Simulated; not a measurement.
Results of a calculation; reference values are marked as such.
Species: Fm49+. Configuration: [Kr] 4d10 4f5 (the NIST ground configuration). Code: a radial shooting solver on a logarithmic mesh with Libxc functionals. Model: Dirac Kohn-Sham, PBE, spin-unpolarised, spherical densities, point nucleus; open shells are shared between the two j in proportion to 2j + 1.

Normalised radial functions P(r) = r R(r) (large component), r in bohr:

r,4s1/2,4p3/2,4f5/2
0.001663,0.5231,0.0228,0.0000
0.002114,0.5778,0.0348,0.0000
0.002688,0.6255,0.0528,0.0000
0.003389,0.6582,0.0784,0.0000
0.004309,0.6680,0.1168,0.0001
0.005477,0.6405,0.1717,0.0001
0.006963,0.5604,0.2482,0.0003
0.008852,0.4126,0.3508,0.0006
0.01125,0.1872,0.4815,0.0014
0.01431,-0.1123,0.6355,0.0031
0.01819,-0.4570,0.7955,0.0069
0.02312,-0.7805,0.9244,0.0152
0.02939,-0.9746,0.9603,0.0330
0.03736,-0.9085,0.8241,0.0693
0.0475,-0.4873,0.4483,0.1400
0.06038,0.2500,-0.1625,0.2691
0.07676,1.0402,-0.8574,0.4864
0.09758,1.4209,-1.3138,0.8149
0.124,0.9760,-1.1540,1.2441
0.1564,-0.2185,-0.2750,1.6825
0.1989,-1.6143,1.0406,2.0122
0.2528,-2.3044,2.0211,2.0426
0.3214,-1.9556,2.0890,1.6961
0.4086,-1.0729,1.3925,1.0984
0.5194,-0.3697,0.5969,0.5204
0.6603,-0.0737,0.1538,0.1652
0.8394,-0.0075,0.0212,0.0312

4s1/2: eigenvalue -3937.0 eV, 3 radial nodes at r = 0.0132, 0.0561, 0.151 bohr, <r> = 0.268 bohr, 90 % of the charge inside 0.382 bohr. 4p3/2: eigenvalue -3322.9 eV, 2 radial nodes at r = 0.0570, 0.165 bohr, <r> = 0.296 bohr, 90 % of the charge inside 0.424 bohr. 4f5/2: eigenvalue -2604.6 eV, 0 radial nodes, <r> = 0.267 bohr, 90 % of the charge inside 0.399 bohr.

Cost: the run behind this took 0.13 s of wall time on one thread (processor not recorded).
